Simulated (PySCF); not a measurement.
Fill in the blanks.

Species: C₈H₈.
SMILES with atom numbers: `[CH2:1]=[C:2]([CH3:3])[C:4]#[C:5][C:6]#[C:7][CH3:8]` (hydrogens: H9, H10 on C1; H11, H12, H13 on C3; H14, H15, H16 on C8)

| property | level | value |
| --- | --- | --- |
| rotational constants A, B, C of the GFN2-xTB geometry | GFN2-xTB | ? |
| dipole moment | PBE0/def2-SVPD | 0.75 D |
| HOMO energy | PBE0/def2-SVPD | -6.44 eV |
| LUMO energy | PBE0/def2-SVPD | -1.18 eV |
| lowest singlet excitation | TDDFT PBE0/def2-SVPD | 4.15 eV (299 nm, f = 0.000) |
| strongest line among the 6 lowest singlet transitions | TDDFT PBE0/def2-SVPD | S4/S5 at 6.15 eV (202 nm, f = 1.057 summed over these states) |
| lowest triplet excitation (Tamm–Dancoff) | TDA PBE0/def2-SVPD | 2.94 eV |
| static isotropic polarisability | PBE0/def2-SVPD | ? |
| electronic spatial extent ⟨r²⟩ about the centre of nuclear charge | PBE0/def2-SVPD | ? |
| 13C chemical shifts (computed TMS as zero) by class | GIAO PBE0/pcSseg-1 | ? |
| 1H chemical shifts (computed TMS as zero) by class | GIAO PBE0/pcSseg-1 | ? |

The electronic properties come from PySCF, for the isolated species, density fitting. NMR classes are plain means over equivalent atoms (diastereotopic ones count apart unless rotation or inversion swaps them), as if these changed places fast; in this geometry the members of some classes differ.

(1) Give the electronic spatial extent ⟨r²⟩ about the centre of nuclear charge.

(2) The rotational constants A, B, C of the GFN2-xTB geometry?

(3) The static isotropic polarisability?

(4) Give the 1H chemical shifts (computed TMS as zero) by class.

(5) Give the 13C chemical shifts (computed TMS as zero) by class.

Results:

(1) 1805 bohr².

(2) 8.889, 0.659, 0.618 GHz.

(3) 114.0 au.

(4) 5.81 (H9), 5.76 (H10), 2.22 (H14/H15/H16), 2.00 (H11/H12/H13) ppm.

(5) 134.1 (C2), 132.9 (C1), 89.1 (C7), 86.3 (C5), 79.1 (C4), 72.1 (C6), 26.9 (C3), 6.0 (C8) ppm.

The vertical singlet–triplet gap S1 − T1 is 1.21 eV (TDDFT singlet less Tamm–Dancoff triplet; S1: HOMO−1→LUMO, weight 0.95; T1: HOMO→LUMO, weight 0.93). No computed singlet falls in the visible range (750 to 380 nm, 1.65 to 3.26 eV); S1 lies 0.89 eV above its blue end. The largest Löwdin shares of the LUMO are 0.22 on C1, 0.15 on C2, 0.14 on C5 and 0.13 on C4. The principal polarisabilities are 60.6, 78.7 and 202.8 au; their mean is the isotropic value. The 6 singlets span 4.15 to 6.39 eV, and their oscillator strengths add up to 1.31. The polarisability is 16.90 Å³ as a volume (1 au = 0.148185 Å³), or 2.04 au for each of the 56 electrons.

For the NMR shielding job (PBE0/pcSseg-1), time: 27 s; peak memory 0.80 GiB. Hardware: one thread of an Intel Xeon Platinum 8488C, shared host with 192 logical CPUs at a one-minute load of 123.
